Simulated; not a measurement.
Reaction (hydrogenolysis of a B–C bond): `C=CBB(C)F` + H₂ → `BB(C)F` + `C=C`

Isolated molecules relaxed with PBE0-D4/def2-TZVP; ΔE leaves out vibrations. CBS: MP2 limit from def2 TZ/QZ plus the TZ coupled-cluster correction, frozen cores. This one scheme is used for every species. DFT in def2-TZVPP. B3LYP here is the variant with VWN-RPA as its local correlation; programs differ in this. Each species was taken in one conformer, which may not be the lowest.

| level | ΔE (eV) |
| --- | --- |
| PBE0-D4 | 0.10 |
| B3LYP-D4 | 0.08 |
| ωB97X-V | 0.03 |
| r2SCAN | 0.10 |
| PBE0 | 0.05 |
| CCSD/def2-TZVPP | -0.01 |
| HF/def2-QZVPP | -0.19 |
| MP2/def2-QZVPP | 0.13 |

Question: What does CCSD(T)/CBS give? (An estimate is asked.)

Answer: the program gave: +0.07 eV. The listed levels differ from it by 0.03, 0.01, -0.04, 0.03, -0.02, -0.08, -0.26, 0.06 eV.

Largest T1 diagnostic among the species: 0.012.

From PBE to PBE0 (25 % exact exchange), in def2-TZVPP and without D4, ΔE moves by −0.05 eV. The D4 term adds +0.08 eV with B3LYP and +0.05 eV with PBE0; it sums over pairs of atoms, weighted by their polarisabilities, and B3LYP, whose exchange is more repulsive, gets the larger term. In def2-TZVPP, CCSD(T) changes the Hartree–Fock value by +0.25 eV (the triples alone add +0.06 eV) and MP2 changes it by +0.32 eV.

CCSD(T)/CBS has its own doubt, a few kJ/mol and more with outer-core shells, so smaller differences from it don't rank the levels.

Wall-clock times of runs on species here (2 to 13 atoms): PBE0-D4/def2-TZVPP single point (4 runs), 0.05 to 3.2 s each; MP2/def2-QZVPP single point (2 runs), 14 to 36 s each. They ran on 2 to 4 threads of various AMD EPYC and Arm Neoverse processors (where recorded). Some hosts were shared, and the program was a development build.
